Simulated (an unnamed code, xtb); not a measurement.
One start, two levels: C2H9NSi (intended: SMILES CN(C)[SiH3]), all coordinates scaled by 1.40.

```xyz
13

C     -1.6841     0.2666     1.1099
N     -0.5003    -0.5396    -0.3639
C      0.9458    -1.7393     0.4685
Si     0.6042     1.3253    -1.6668
H     -2.3955    -0.8686     1.9010
H     -0.8510     1.1278     2.1073
H     -2.7989     1.1502     0.4788
H      0.2814    -2.9104     1.2482
H      1.8232    -2.3752    -0.6486
H      1.8606    -0.9403     1.4460
H      1.7753     2.4578    -0.4070
H      1.7788     0.5242    -3.1559
H     -0.8395     2.5214    -2.5173
```
Charge 0, spin multiplicity 1.

With GFN2-xTB in xtb the first stationary point (minimum) lies 21.10 eV below the start; the intended bonds are there; point group Cs.

### Question
What does PBE0/def2-TZVP, restricted as run in the unnamed code give from the same start?

### Answer
The same connectivity: the first stationary point (minimum) lies 21.80 eV below the start; the intended bonds are there; point group Cs.
Distances (Å): C1–N2 1.443, C1–H5 1.097, C1–H6 1.101, C1–H7 1.092, N2–C3 1.443, N2–Si4 1.718, C3–H8 1.097, C3–H9 1.092, C3–H10 1.101, Si4–H11 1.497, Si4–H12 1.487, Si4–H13 1.487; angles (°): N2–C1–H5 110.4, N2–C1–H6 112.8, N2–C1–H7 110.5, H5–C1–H6 107.4, H5–C1–H7 107.6, H6–C1–H7 107.9, C1–N2–C3 113.7, C1–N2–Si4 121.0, C3–N2–Si4 121.0, N2–C3–H8 110.4, N2–C3–H9 110.5, N2–C3–H10 112.8, H8–C3–H9 107.6, H8–C3–H10 107.4 (the first ones only).  Bonds are judged by distance (1.2 times the sum of covalent radii, 1.32 for bridging hydrogen, 1.5 where pieces are held stiffly; atoms across a flat four-ring of two O, N, S or halogen bridges, and doubly bridged s-block atoms, are not joined).
